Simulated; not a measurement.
The gradient vanishes at this geometry of [C2H5Te]+.

```xyz
8

C     -1.7222     0.0325     0.0060
Te    -0.2778     1.1554    -0.6156
C      1.3733    -0.0225    -0.0066
H     -2.7472     0.3548    -0.1525
H     -1.5519    -0.9136     0.5105
H      1.9477    -0.2674    -0.8998
H      1.9729     0.5818     0.6740
H      1.0052    -0.9209     0.4841
```
Charge +1, spin multiplicity 1.

**Question.** Minimum or saddle, according to PBE0/def2-TZVP with def2 ECPs, restricted as run?

**Answer.** Minimum. Vibrational wavenumbers (cm⁻¹): 45, 218, 537, 541, 772, 781, 872, 889, 918, 1280, 1396, 1424 (the lowest ones).
